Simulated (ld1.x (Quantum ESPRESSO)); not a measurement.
# What the settings do to the TM potential of Po (Z = 84)

Base potential:

```
Element                 : Po (Z = 84)
Generator               : ld1.x (Quantum ESPRESSO) 7.5
Type                    : norm-conserving Troullier–Martins (Kleinman–Bylander form)
Functional              : LDA (PZ)
Relativity              : scalar-relativistic
Frozen core             : [Xe] 4f14
Valence charge          : 16
Reference configuration : 5d10 6s2 6p2 (charge +2)
Partial waves           : 6s (bound): rc 1.50 bohr; 6p (bound): rc 1.60 bohr; 5d (bound): rc 1.00 bohr
Local potential         : the d channel
Core correction         : Bessel-smoothed model core, default radius (core density twice the valence density)
```

Cutoffs, loose and tight: the cutoffs (Ry, on a coarse ladder) from which the occupation-weighted sum of valence levels, in a spherical-Bessel basis at the reference potential, stays within 10 and 1 mRy of its value at 400 Ry. They do not see the model core or the augmentation charge, which bear on the density cutoff. Test errors are all-electron minus pseudo excitation energies from the reference, over the configurations 5d10 6s2 6p4; 5d10 6s2 6p3; 5d10 6s2 6p1; 5d10 6s1 6p5; 5d10 6s2 6p3.5; 5d10 6s2 6p4.3; 5d9 6s2 6p5 (two spin-polarised tests are not counted in the largest error). A dash means not determined; rows that change the core or the reference have their own tests. The largest error is taken over the tests solved by every variant that gives reliable tests at all: 5d10 6s2 6p1; 5d10 6s2 6p3; 5d10 6s2 6p3.5; 5d9 6s2 6p5.

A true bound ghost makes a file unfit for plane-wave use even where its test errors are small: the radial tests pick states by their node count and pass the ghost by. Where a test does run into it, the solver fails or the error is huge.

The default core radius of the base comes out at 0.82 bohr.

| change | outcome | cutoff, loose | cutoff, tight | bound ghosts | largest test error (meV) |
| --- | --- | --- | --- | --- | --- |
| base | generated | 140 Ry | 260 Ry | s, p | -192 |
| wave 6s (bound): rc 1.50 bohr becomes 6s (bound): rc 2.00 bohr | generated | 140 Ry | 260 Ry | s, p | -184 |
| wave 5d (bound): rc 1.00 bohr becomes 5d (bound): rc 0.88 bohr | generated | 300 Ry | over 300 Ry | s, p | -70 |
| functional PBE | generated | 140 Ry | 260 Ry | s, p | -204 |
| local potential all-electron potential smoothed inside 0.80 bohr (lloc = -1) | generated | 140 Ry | 260 Ry | s, p, f | +57 |
| core [Xe] 4f14 5d10, valence charge 6; reference 6s2 6p2; waves now 6s (bound): rc 1.35 bohr; 6p (bound): rc 1.70 bohr; local potential all-electron potential smoothed inside 1.05 bohr (lloc = -1); core correction none | generated | 120 Ry | 200 Ry | s, p, d | +264 |
| reference 5d10 6s2 6p4 | generated | 160 Ry | 260 Ry | s, p | -95 |
| core correction Bessel-smoothed model core inside 1.04 bohr | generated | 140 Ry | 260 Ry | s, p | -192 |
| all radii but the core radius scaled by about 1.07 (s 1.60, p 1.72, d 1.08 bohr) | generated | 100 Ry | 160 Ry | s, p | -263 |
| core correction Bessel-smoothed model core inside 1.16 bohr | generated | 140 Ry | 260 Ry | s, p | -192 |

Q: What comes out with this change to the base: wave 6p (bound): rc 1.60 bohr becomes 6p (bound): rc 2.12 bohr?

A: outcome: generated; cutoff, loose: 140 Ry; cutoff, tight: 260 Ry; bound ghosts: s, p; largest test error (meV): -331.

Q: What comes out with this change to the base: fully relativistic?

A: outcome: generated, misses its reference levels by 2.14 eV; cutoff, loose: 160 Ry; cutoff, tight: 260 Ry; bound ghosts: s, p3/2, p1/2; largest test error (meV): -154.

Cost: 12 timed runs behind this took 1.4 to 5.3 s of wall time each (median 1.8 s), on one thread (processor not recorded).
